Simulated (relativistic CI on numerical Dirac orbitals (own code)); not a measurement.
**Inner-shell lines of Cf⁷⁴⁺**

Computed by Dirac-Coulomb-Breit CI, separate exchange-only KLI orbitals for each configuration, model QED (radiative potential, 1s self-energy scaled to tabulated hydrogen-like ionisation energies), valence Slater integrals scaled by 0.9 (own radial code, finite nucleus).

Configurations in the expansion (outside the closed core 1s2 2s2 3s2 3p6): 2p6.3d6, 2p5.3d7, 2p5.3d6.4s. Levels of other configurations are missing.

The table holds the strongest lines. The upper levels have an inner-shell vacancy. Auger decay, open to those above the ionisation limit, is not computed, and radiative decays to configurations outside the model are missing too. Absolute energies can be off by a few tenths of a per cent, and at this charge the scaling can make term splittings too narrow, so close lines can change order. LS names give the leading component, which can be well under half, for lower levels too. Brackets number the levels in order of energy.

```
 E (eV)                Upper              Lower   A (s⁻¹)  gA (s⁻¹)
16054.9   2p5.3d7 3G°_5 [55]   2p6.3d6 3G_5 [8]  3.14e+15  3.46e+16
16060.9   2p5.3d7 3H°_6 [57]   2p6.3d6 3H_6 [6]  4.37e+15  5.69e+16
16067.0   2p5.3d7 3D°_3 [56]   2p6.3d6 5D_3 [5]  4.41e+15  3.09e+16
16068.2   2p5.3d7 3F°_4 [42]   2p6.3d6 3F_4 [1]  6.83e+15  6.14e+16
16072.4   2p5.3d7 1G°_4 [74]  2p6.3d6 1G_4 [12]  3.43e+15  3.09e+16
16076.6  2p5.3d7 3F°_3 [104]  2p6.3d6 1G_4 [31]  4.98e+15  3.48e+16
16082.9   2p5.3d7 1H°_5 [93]  2p6.3d6 1I_6 [21]  6.68e+15  7.35e+16
16083.0   2p5.3d7 3D°_3 [44]   2p6.3d6 3F_4 [1]  7.54e+15  5.28e+16
16084.9  2p5.3d7 3D°_3 [101]  2p6.3d6 3F_4 [27]  6.25e+15  4.38e+16
16085.8   2p5.3d7 3G°_4 [94]  2p6.3d6 3H_5 [19]  5.91e+15  5.32e+16
16088.2   2p5.3d7 3F°_4 [70]   2p6.3d6 3G_5 [8]  6.53e+15  5.88e+16
16089.3   2p5.3d7 3G°_5 [69]   2p6.3d6 3H_6 [6]  6.51e+15  7.17e+16
16090.6   2p5.3d7 3G°_3 [65]   2p6.3d6 5D_4 [4]  6.82e+15  4.77e+16
16093.0   2p5.3d7 3G°_3 [95]  2p6.3d6 3H_4 [18]  4.02e+15  2.81e+16
21039.0  2p5.3d7 3F°_3 [346]  2p6.3d6 1G_4 [12]  4.52e+15  3.16e+16
21043.3  2p5.3d7 3G°_5 [342]   2p6.3d6 3H_6 [6]  4.55e+15  5.01e+16
21049.3  2p5.3d7 3I°_6 [352]  2p6.3d6 1I_6 [21]  2.96e+15  3.84e+16
21058.5  2p5.3d7 3H°_4 [355]  2p6.3d6 3H_4 [18]  3.59e+15  3.23e+16
21066.0  2p5.3d7 1G°_4 [372]  2p6.3d6 1G_4 [31]  5.87e+15  5.28e+16
21067.1  2p5.3d7 3G°_5 [359]  2p6.3d6 1I_6 [21]  4.07e+15  4.48e+16
```

Run time: the run behind this took 1.4 s (wall time) on one thread (processor not recorded).
